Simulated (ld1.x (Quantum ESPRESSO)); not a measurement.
## Building the TM potential for chromium (BP86, scalar-relativistic).

ld1.x (Quantum ESPRESSO) 7.5 was run on this input:

```
&input
   title='Cr', zed=24., rel=1, dft='BP', iswitch=3,
   config='[Ar] 3d5 4s0 4p1',
   nld=3, rlderiv=2.05, eminld=-8.0, emaxld=5.0, deld=0.04
 /
 &inputp
   pseudotype=2, tm=.true., lloc=2,
   nlcc=.true., rcore=1.05,
   file_pseudopw='Cr.UPF', file_wfcaegen='ae.wfc', file_wfcncgen='nc.wfc', file_beta='beta', file_chi='chi'
 /
3
3S  1  0   2.00   0.00  1.50  1.50  0.0
3P  2  1   6.00   0.00  1.35  1.35  0.0
3D  3  2   5.00   0.00  1.90  1.90  0.0
 &test
   configts(1)='3s2 3p6 3d5 4s0 4p1'
 /
```

Command:

```bash
ld1.x < Cr.in > Cr.out
```

Output (shortened: banner, matrices, multipoles, cross overlaps and the repeated all-electron block are left out):

```
Program LD1 v.7.5
     --------------------------- All-electron run ----------------------------

     Cr
     scalar relativistic calculation

     atomic number is 24.00
     dft =BP   lsd =0 sic =0 latt =0  beta=0.20 tr2=1.0E-14
     Exchange-correlation= BP
                           (   1   1   1   1   0   0   0)
     mesh =1183 r(mesh) =  99.18097 a.u. xmin = -7.00 dx = 0.01250
     1 Ry =  13.60569312 eV, c = 137.03599908

     n l     nl                  e(Ry)          e(Ha)          e(eV)
     1 0     1S 1( 2.00)      -432.5158      -216.2579     -5884.6778
     2 0     2S 1( 2.00)       -49.1573       -24.5787      -668.8193
     2 1     2P 1( 6.00)       -41.3311       -20.6655      -562.3378
     3 0     3S 1( 2.00)        -5.5484        -2.7742       -75.4899
     3 1     3P 1( 6.00)        -3.4518        -1.7259       -46.9639
     3 2     3D 1( 5.00)        -0.3246        -0.1623        -4.4162
     4 0     4S 1( 0.00)        -0.3765        -0.1882        -5.1224
     4 1     4P 1( 1.00)        -0.1375        -0.0687        -1.8705

     final scf error:  7.4E-15 reached in  31 iterations

     Etot =   -2101.602003 Ry,   -1050.801001 Ha,  -28593.751918 eV

     Ekin =    2122.854977 Ry,    1061.427489 Ha,   28882.913362 eV
     Encl =   -5012.065917 Ry,   -2506.032958 Ha,  -68192.630777 eV
     Eh   =     885.546748 Ry,     442.773374 Ha,   12048.477295 eV
     Exc  =     -97.937811 Ry,     -48.968905 Ha,   -1332.511798 eV

     normalization and overlap integrals

     s(1S/1S) =  1.000000  <r> =   0.0635  <r2> =    0.0054  r(max) =   0.0417
     s(2S/2S) =  1.000000  <r> =   0.2931  <r2> =    0.1015  r(max) =   0.2428
     s(2P/2P) =  1.000000  <r> =   0.2598  <r2> =    0.0831  r(max) =   0.1988
     s(3S/3S) =  1.000000  <r> =   0.9023  <r2> =    0.9411  r(max) =   0.7764
     s(3P/3P) =  1.000000  <r> =   0.9667  <r2> =    1.1052  r(max) =   0.7961
     s(3D/3D) =  1.000000  <r> =   1.4710  <r2> =    3.0597  r(max) =   0.8369
     s(4S/4S) =  1.000000  <r> =   3.3345  <r2> =   12.9420  r(max) =   2.6763
     s(4P/4P) =  1.000000  <r> =   4.8144  <r2> =   27.4082  r(max) =   3.7507

     ------------------------ End of All-electron run ------------------------

     --------------------- Generating NC pseudopotential ---------------------

      Generating local pot.: lloc=2, matching radius rcloc =   1.9000

      Computing core charge for nlcc:

       r > 1.06 : true rho core
       r < 1.06 : rho core = a sin(br)/r    a=   0.05  b=   2.74

      Integrated core pseudo-charge :   1.01

      Wfc   3S  rcut= 1.487  Using Troullier-Martins method

      Wfc   3P  rcut= 1.346  Using Troullier-Martins method

     ------------------- End of pseudopotential generation -------------------

     Computing logarithmic derivative in   2.04565

       Warning: n=1, l=0 expected 0 nodes, found 1
       Setting wfc to zero for this iteration
       (This warning will only be printed once per wavefunction)

       Warning: n=2, l=1 expected 0 nodes, found 1
       Setting wfc to zero for this iteration
       (This warning will only be printed once per wavefunction)

     Message from routine run_pseudo:
     Warning: convergence not achieved
     Computing logarithmic derivative in   2.04565
     Computing the partial wave expansion
     R is outside the sphere for l=    0 j= 0.00
     R is outside the sphere for l=    1 j= 0.00
       no projector for channel:   2

     ---------------------- Testing the pseudopotential ----------------------

     Cr
     scalar relativistic calculation

     atomic number is 24.00   valence charge is 14.00
     dft =BP   lsd =0 sic =0 latt =0  beta=0.20 tr2=1.0E-14
     mesh =1183 r(mesh) =  99.18097 xmin = -7.00 dx = 0.01250

     n l     nl             e AE (Ry)        e PS (Ry)    De AE-PS (Ry)
     1 0     3S   1( 2.00)       -5.54841       -5.54840       -0.00000
     2 1     3P   1( 6.00)       -3.45178       -3.45180        0.00001
     3 2     3D   1( 5.00)       -0.32458       -0.32459        0.00000
     2 0     4S   1( 0.00)       -0.37649       -0.40430        0.02781  !
     3 1     4P   1( 1.00)       -0.13748       -0.12843       -0.00905  !

     eps = 1.3E-12  iter =201

     Etot =   -2101.602003 Ry,   -1050.801001 Ha,  -28593.751918 eV
     Etotps =  -171.021456 Ry,     -85.510728 Ha,   -2326.865442 eV

     Ekin =      77.414783 Ry,      38.707391 Ha,    1053.281775 eV
     Encl =    -401.513909 Ry,    -200.756955 Ha,   -5462.875031 eV
     Ehrt =     143.023364 Ry,      71.511682 Ha,    1945.932001 eV
     Ecxc =     -19.846838 Ry,      -9.923419 Ha,    -270.029983 eV
     (Ecc =      -0.196556 Ry,      -0.098278 Ha,      -2.674282 eV)
     Epseu=      29.901144 Ry,      14.950572 Ha,     406.825796 eV

     ---------------------- End of pseudopotential test ----------------------
```

ld1.x takes every shell without a wave as core, so the model core holds the 4p electrons as well and exchange and correlation see them twice. This cancels in the reference configuration, but the file is broken for other ones, and its errors say nothing about a proper core correction.

Generation and configuration tests took about 4.2 s on one core of a shared server CPU.

Transferability test of the new file with ld1.x, input:

```
&input
   title='Cr', zed=24., rel=1, dft='BP', iswitch=2,
   config='[Ar] 3d5 4s0 4p1'
 /
 &test
   file_pseudo='Cr.UPF', nconf=8,
   configts(1)='3s2 3p6 3d5 4s0 4p1',
   configts(2)='3s2 3p6 3d5 4s1 4p0',
   configts(3)='3s2 3p6 3d5 4s0 4p0',
   configts(4)='3s2 3p6 3d4 4s0 4p0',
   configts(5)='3s2 3p6 3d6 4s0 4p0',
   configts(6)='3s2 3p6 3d3 4s0 4p0',
   configts(7)='3s2 3p6 3d4 4s2 4p0',
   configts(8)='3s2 3p6 3d5 4s0.5 4p0'
 /
```

```bash
ld1.x < Cr.test.in > Cr.test.out
```

Pseudopotential blocks of its output, shortened (energy terms left out; the distinct warnings before each block abridged to one line each):

```
     Warning: convergence not achieved
     Warning: n=1, l=0 expected 0 nodes, found 1
     Warning: n=2, l=1 expected 0 nodes, found 1
     ---------------------- Testing the pseudopotential ----------------------

     n l     nl             e AE (Ry)        e PS (Ry)    De AE-PS (Ry)
     1 0     3S   1( 2.00)       -5.54841       -5.54840       -0.00000
     2 1     3P   1( 6.00)       -3.45178       -3.45180        0.00001
     3 2     3D   1( 5.00)       -0.32458       -0.32459        0.00000
     2 0     4S   1( 0.00)       -0.37649       -0.40430        0.02781  !
     3 1     4P   1( 1.00)       -0.13748       -0.12843       -0.00905  !

     eps = 9.6E-13  iter =201

     Etot =   -2101.602003 Ry,   -1050.801001 Ha,  -28593.751918 eV
     Etotps =  -171.021456 Ry,     -85.510728 Ha,   -2326.865442 eV

     ---------------------- End of pseudopotential test ----------------------

          Warning: convergence not achieved
     ---------------------- Testing the pseudopotential ----------------------

     n l     nl             e AE (Ry)        e PS (Ry)    De AE-PS (Ry)
     1 0     3S   1( 2.00)       -5.44626       -5.41332       -0.03294  !
     2 1     3P   1( 6.00)       -3.34845       -3.31749       -0.03096  !
     3 2     3D   1( 5.00)       -0.22548       -0.20215       -0.02333  !
     2 0     4S   1( 1.00)       -0.30765       -0.31969        0.01204  !
     3 1     4P   1( 0.00)       -0.07977       -0.07535       -0.00442

     eps = 3.7E-13  iter =201

     Etot =   -2101.834720 Ry,   -1050.917360 Ha,  -28596.918202 eV
     Etotps =  -171.281665 Ry,     -85.640832 Ha,   -2330.405770 eV
     dEtot_ae =      -0.232718 Ry
     dEtot_ps =      -0.260209 Ry,   Delta E=       0.027492 Ry

     ---------------------- End of pseudopotential test ----------------------

          Warning: convergence not achieved
     ---------------------- Testing the pseudopotential ----------------------

     n l     nl             e AE (Ry)        e PS (Ry)    De AE-PS (Ry)
     1 0     3S   1( 2.00)       -5.95791       -5.96014        0.00223
     2 1     3P   1( 6.00)       -3.86317       -3.86463        0.00146
     3 2     3D   1( 5.00)       -0.73512       -0.73701        0.00189
     2 0     4S   1( 0.00)       -0.73796       -0.78832        0.05036  !
     3 1     4P   1( 0.00)       -0.43941       -0.45934        0.01993  !

     eps = 6.8E-13  iter =201

     Etot =   -2101.314581 Ry,   -1050.657291 Ha,  -28589.841350 eV
     Etotps =  -170.734020 Ry,     -85.367010 Ha,   -2322.954678 eV
     dEtot_ae =       0.287421 Ry
     dEtot_ps =       0.287436 Ry,   Delta E=      -0.000014 Ry

     ---------------------- End of pseudopotential test ----------------------

          Warning: convergence not achieved
     ---------------------- Testing the pseudopotential ----------------------

     n l     nl             e AE (Ry)        e PS (Ry)    De AE-PS (Ry)
     1 0     3S   1( 2.00)       -6.99521       -6.99953        0.00432
     2 1     3P   1( 6.00)       -4.88777       -4.89116        0.00339
     3 2     3D   1( 4.00)       -1.68477       -1.68355       -0.00122
     2 0     4S   1( 0.00)       -1.35695       -1.47279        0.11583  !
     3 1     4P   1( 0.00)       -0.96881       -0.99113        0.02232  !

     eps = 8.8E-14  iter =201

     Etot =   -2100.127747 Ry,   -1050.063873 Ha,  -28573.693644 eV
     Etotps =  -169.546296 Ry,     -84.773148 Ha,   -2306.794868 eV
     dEtot_ae =       1.474256 Ry
     dEtot_ps =       1.475160 Ry,   Delta E=      -0.000904 Ry

     ---------------------- End of pseudopotential test ----------------------

          Warning: convergence not achieved
     ---------------------- Testing the pseudopotential ----------------------

     n l     nl             e AE (Ry)        e PS (Ry)    De AE-PS (Ry)
     1 0     3S   1( 2.00)       -5.28234       -5.28390        0.00156
     2 1     3P   1( 6.00)       -3.19072       -3.19169        0.00096
     3 2     3D   1( 6.00)       -0.10851       -0.11003        0.00152
     2 0     4S   1( 0.00)       -0.27446       -0.29437        0.01991  !
     3 1     4P   1( 0.00)       -0.06961       -0.07360        0.00399

     eps = 4.5E-13  iter =201

     Etot =   -2101.705278 Ry,   -1050.852639 Ha,  -28595.157046 eV
     Etotps =  -171.126867 Ry,     -85.563434 Ha,   -2328.299643 eV
     dEtot_ae =      -0.103275 Ry
     dEtot_ps =      -0.105412 Ry,   Delta E=       0.002137 Ry

     ---------------------- End of pseudopotential test ----------------------

          Warning: convergence not achieved
     ---------------------- Testing the pseudopotential ----------------------

     n l     nl             e AE (Ry)        e PS (Ry)    De AE-PS (Ry)
     1 0     3S   1( 2.00)       -8.28592       -8.28351       -0.00240
     2 1     3P   1( 6.00)       -6.15758       -6.15373       -0.00385
     3 2     3D   1( 3.00)       -2.87827       -2.85573       -0.02254  !
     2 0     4S   1( 0.00)       -2.09794       -2.33998        0.24204  !
     3 1     4P   1( 0.00)       -1.62862       -1.63850        0.00987  !

     eps = 4.0E-13  iter =201

     Etot =   -2097.864059 Ry,   -1048.932030 Ha,  -28542.894603 eV
     Etotps =  -167.292003 Ry,     -83.646001 Ha,   -2276.123654 eV
     dEtot_ae =       3.737944 Ry
     dEtot_ps =       3.729453 Ry,   Delta E=       0.008491 Ry

     ---------------------- End of pseudopotential test ----------------------

          Warning: convergence not achieved
     ---------------------- Testing the pseudopotential ----------------------

     n l     nl             e AE (Ry)        e PS (Ry)    De AE-PS (Ry)
     1 0     3S   1( 2.00)       -5.73654       -5.63250       -0.10404  !
     2 1     3P   1( 6.00)       -3.62811       -3.53173       -0.09639  !
     3 2     3D   1( 4.00)       -0.45064       -0.37351       -0.07712  !
     2 0     4S   1( 2.00)       -0.37250       -0.37553        0.00302
     3 1     4P   1( 0.00)       -0.11071       -0.08933       -0.02139  !

     eps = 4.9E-14  iter =201

     Etot =   -2101.843688 Ry,   -1050.921844 Ha,  -28597.040205 eV
     Etotps =  -171.345225 Ry,     -85.672612 Ha,   -2331.270548 eV
     dEtot_ae =      -0.241685 Ry
     dEtot_ps =      -0.323769 Ry,   Delta E=       0.082085 Ry

     ---------------------- End of pseudopotential test ----------------------

          ---------------------- Testing the pseudopotential ----------------------

     n l     nl             e AE (Ry)        e PS (Ry)    De AE-PS (Ry)
     1 0     3S   1( 2.00)       -5.68913       -5.66901       -0.02011  !
     2 1     3P   1( 6.00)       -3.59282       -3.57354       -0.01927  !
     3 2     3D   1( 5.00)       -0.46859       -0.45413       -0.01446  !
     2 0     4S   1( 0.50)       -0.51876       -0.54447        0.02571  !
     3 1     4P   1( 0.00)       -0.25463       -0.25642        0.00179

     eps = 6.8E-15  iter = 98

     Etot =   -2101.628764 Ry,   -1050.814382 Ha,  -28594.116027 eV
     Etotps =  -171.066535 Ry,     -85.533268 Ha,   -2327.478785 eV
     dEtot_ae =      -0.026762 Ry
     dEtot_ps =      -0.045080 Ry,   Delta E=       0.018318 Ry

     ---------------------- End of pseudopotential test ----------------------
```
